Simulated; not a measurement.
Reactions of `CC(C)(C)C=O`.

Computed with an electronic-structure code on PBE0-D4/def2-TZVP structures; ΔE is electronic, products minus reactants. CBS: MP2 limit from def2 TZ/QZ plus the TZ coupled-cluster correction, frozen cores. This one scheme is used for every species, atoms too. For atomizations the MP2-based limit and the directly extrapolated one differ by several kJ/mol either way, and by 10 to 25 for some Ge, Se and Sn compounds, so smaller differences from it don't rank the levels. DFT in def2-TZVPP. B3LYP here is the variant with VWN-RPA as its local correlation; programs differ in this. No spin–orbit coupling; open shells (•) take unrestricted orbitals. Spin–orbit coupling would lower the free atoms: a little for C, O. Bonds to Ge, Mg are less sure, by a few kJ/mol each and by 10 to 20 or more in all where they break to atoms, as the def2 sets lack core-valence functions. Scalar relativity is left out up to krypton. One conformer a species, not always the lowest.

```csv
reaction,B3LYP-D4 (eV),CCSD(T)/CBS(def2) (eV)
`CC(C)(C)C=O` + `[SiH3][NH][GeH3]` → `CC(C)(C)[N]([SiH3])[GeH3]` + `C=O`,0.72,0.68
`CC(C)(C)C=O` → `CC(=O)C(C)C`,-0.20,-0.15
`CC(C)(C)C=O` → `CC1(C)COC1`,1.04,0.99
`CC(C)(C)C=O` + H–F → `CC(C)(F)C=O` + CH₄,0.09,0.28
`CC(C)(C)C=O` → 5 C• + 10 H• + O•,67.81,67.78
`CC(C)(C)C=O` → `CC(C)=C(C)O`,0.23,0.28
`CC(C)(C)C=O` → `C=O` + isobutene,1.23,1.37
`CC(C)(C)C=O` + `[MgH][SH]` → `C[S][MgH]` + `CC(C)C=O`,0.37,0.45
`CC(C)(C)C=O` → `C=COC(C)C`,0.64,0.72
`CC(C)(C)C=O` → `OC1CCCC1`,0.09,-0.05
```

Largest T1 diagnostic: 0.015, for `C=O`.

Wall times of runs on species here (2 to 22 atoms): PBE0-D4/def2-TZVPP single point (16 runs), 0.15 to 9 s each on 2 to 4 threads, plus one NVIDIA H100 GPU for 7 of the runs; PBE0-D4/def2-TZVP vibrational analysis (14 runs), 1.2 s to 4.5 min each on 2 to 4 threads, plus one NVIDIA H100 GPU for 5 of the runs. They ran on various AMD EPYC, Arm Neoverse and Intel Xeon processors (where recorded). Some hosts and some GPUs were shared, and the program was a development build.
